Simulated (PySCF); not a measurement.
## Dipole moment and polarisability of `CO/C=C\C(C)C`

Compound: C6H12O.
Numbering: `[CH3:1][O:2]/[CH:3]=[CH:4]\[CH:5]([CH3:6])[CH3:7]` (hydrogens: H8, H9, H10 on C1; H11 on C3; H12 on C4; H13 on C5; H14, H15, H16 on C6; H17, H18, H19 on C7)

Structure used (GFN2-xTB), in Å, numbered top down from 1:
```
atom  x, y, z in Å
C1     3.2000    0.5952   -0.2441
O2     1.8057    0.4685   -0.3536
C3     1.1387    0.3104    0.8286
C4    -0.1567    0.0363    0.8925
C5    -1.0425   -0.1652   -0.3011
C6    -1.5513   -1.6082   -0.3327
C7    -2.2176    0.8123   -0.2588
H8     3.5709    0.8085   -1.2453
H9     3.4775    1.4157    0.4272
H10    3.6566   -0.3325    0.1204
H11    1.7377    0.4383    1.7245
H12   -0.6183   -0.0590    1.8636
H13   -0.4509    0.0234   -1.2011
H14   -2.1910   -1.7666   -1.1980
H15   -0.7167   -2.3035   -0.3871
H16   -2.1247   -1.8267    0.5662
H17   -2.8136    0.6485    0.6371
H18   -2.8558    0.6752   -1.1290
H19   -1.8578    1.8386   -0.2520
```

Level: wB97X-D/def2-SVPD (PySCF), static field, nuclei fixed, core orbitals frozen in the response. The polarisability tensor in these axes (au):

```
x   103.22   6.21   0.70
y     6.21  71.14   0.67
z     0.70   0.67  70.11
```

Task: Diagonalise the tensor; give its mean and Δα, where Δα² is half the sum of the squared differences of the eigenvalues.

Result: Principal values 69.50, 70.57 and 104.40 au; mean 81.49 au = 12.08 Å³ = 13.44 × 10⁻⁴⁰ C²·m²/J; Δα = 34.38 au (42 % of the mean).

Task: What is the dipole moment, and where does it point?

Result: (1.33, 0.11, 0.49) D, 1.42 D in size, pointing from the negative to the positive side. Measured along this direction, the outermost atoms are H18 at the negative end and H9 and H10 at the positive end.

Task: What are the principal values of the traceless quadrupole moment, Θ = ½Σq(3rr − r²1), about the centre of nuclear charge?

Result: -5.72, -1.34, 7.06 D·Å. The values depend on the origin, since the dipole doesn't vanish. The electronic extent ⟨r²⟩ about the same centre is 1109 bohr², a root-mean-square distance of 2.36 Å for the 56 electrons.

Task: Rayleigh depolarisation ratio (linearly polarised light, static tensor)?

Result: ρ = 3Δα²/(45ᾱ² + 4Δα²) = 3546.9/(298817 + 4729.2) = 0.0117.

Task: Directions of the eigenvectors, and the extent of the frame along each?

Result: Largest value along (0.98, 0.18, 0.02), where the nuclei span 6.40 Å; middle along (-0.14, 0.65, 0.74), 3.17 Å; least along (-0.12, 0.73, -0.67), 3.20 Å. 

Task: Orientational against electronic polarisability at 273 K (dilute gas, rigid molecules)?

Result: In Gaussian units μ²/3kT = 17.77 Å³ against 12.08 Å³, a ratio of 1.47; the Debye molar polarisation (4π/3)N_A(α + μ²/3kT) is 75.3 cm³/mol, leaving out the vibrational part.

Task: What molar refraction does this α imply?

Result: Lorentz–Lorenz: R = (4π/3)N_A α = 2.5225 cm³/(mol·Å³) × 12.08 Å³ = 30.5 cm³/mol, in the limit of long wavelengths.

Isolated species at its GFN2-xTB geometry (one conformer only).

The run behind these numbers computed excited states as well. Hardware: one thread of an Arm Neoverse V2, on a shared host. Cost: 51 s wall.
